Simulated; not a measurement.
Reaction (ligand exchange at the Si–C bond): `C[SiH2]C[SiH3]` + `BNC` → `BN(C)[SiH2]C` + `C[SiH3]`

Program: an electronic-structure code. Geometries: PBE0-D4/def2-TZVP. ΔE: electronic, gas phase. CBS: MP2 limit from def2 TZ/QZ plus the TZ coupled-cluster correction, frozen cores. This one scheme is used for every species. DFT in def2-TZVPP. Each species was taken in one conformer, which may not be the lowest.

`C[SiH2]C[SiH3]`:

Z-matrix (Å, degrees):
```
C
Si 1 1.870
H 1 1.092 2 110.6
H 1 1.093 2 110.9 3 119.8
H 1 1.092 2 111.3 3 -120.1
C 2 1.875 1 111.7 3 -177.9
H 2 1.490 1 109.8 3 61.3
H 2 1.491 1 109.5 3 -56.6
Si 6 1.870 2 115.1 1 -59.6
H 6 1.096 2 108.4 1 178.8
H 6 1.096 2 109.0 1 62.9
H 9 1.488 6 111.3 2 -175.9
H 9 1.488 6 110.6 2 64.0
H 9 1.488 6 110.4 2 -55.6
```

`BNC`:

Cartesian coordinates in Å:
```
B -0.939 0.460 0.943
N 0.111 0.511 0.044
C 0.649 -0.586 -0.725
H -1.489 -0.588 1.133
H -1.268 1.465 1.504
H 0.576 1.391 -0.118
H 0.090 -1.491 -0.490
H 0.567 -0.401 -1.801
H 1.703 -0.762 -0.491
```

`BN(C)[SiH2]C`:

Z-matrix (Å, degrees):
```
C
N 1 1.458
H 1 1.095 2 111.1
H 1 1.095 2 111.4 3 -120.1
H 1 1.090 2 109.8 3 120.0
Si 2 1.756 1 116.3 3 57.3
B 2 1.395 1 121.6 3 -123.0
C 6 1.865 2 111.3 1 65.9
H 6 1.491 2 107.6 1 -53.3
H 6 1.481 2 108.0 1 -171.9
H 7 1.200 2 119.4 1 0.1
H 7 1.198 2 119.3 1 -179.8
H 8 1.093 6 110.1 2 -179.5
H 8 1.093 6 110.9 2 60.9
H 8 1.092 6 111.6 2 -60.0
```

`C[SiH3]`:

```xyz
8

C     0.050    0.909   -0.383
Si   -0.045   -0.813    0.342
H     1.089    1.202   -0.552
H    -0.403    1.639    0.292
H    -0.476    0.957   -1.338
H     0.576   -1.806   -0.577
H    -1.461   -1.211    0.569
H     0.671   -0.875    1.646
```

```
             level  ΔE (kJ/mol)
         r2SCAN-D4        -33.5
           ωB97X-V        -34.8
            B2PLYP        -37.4
              PBE0        -29.0
SCS-MP2/def2-TZVPP        -40.0
     HF/def2-QZVPP        -41.7
     MP2/CBS(def2)        -38.7
    CCSD/CBS(def2)        -36.8
```

Q: What does CCSD(T)/CBS give? (Estimate.)

A: Computed: -36.7 kJ/mol. The listed levels differ from it by 3.2, 1.9, -0.7, 7.7, -3.3, -5.0, -2.0, -0.1 kJ/mol.

Largest T1 diagnostic among the species: 0.012.

CCSD(T)/CBS has its own doubt, a few kJ/mol and more with outer-core shells, so smaller differences from it don't rank the levels.

Wall-clock times of runs on species here (8 to 15 atoms): PBE0-D4/def2-TZVPP single point (4 runs), 0.7 to 3.3 s each; r2SCAN-D4/def2-TZVPP single point (4 runs), 1.4 to 5 s each; wB97X-V/def2-TZVPP single point (4 runs), 2.1 to 8.5 s each; MP2/def2-QZVPP single point (3 runs), 4.6 to 32 s each; CCSD(T)/def2-TZVPP single point (4 runs), 3.9 s to 13 min each; PBE0-D4/def2-TZVP vibrational analysis (3 runs), 18 s to 3.4 min each. They ran on 4 threads of Arm Neoverse V2 or Intel Xeon 6975P-C. The hosts were shared, and the program was a development build.
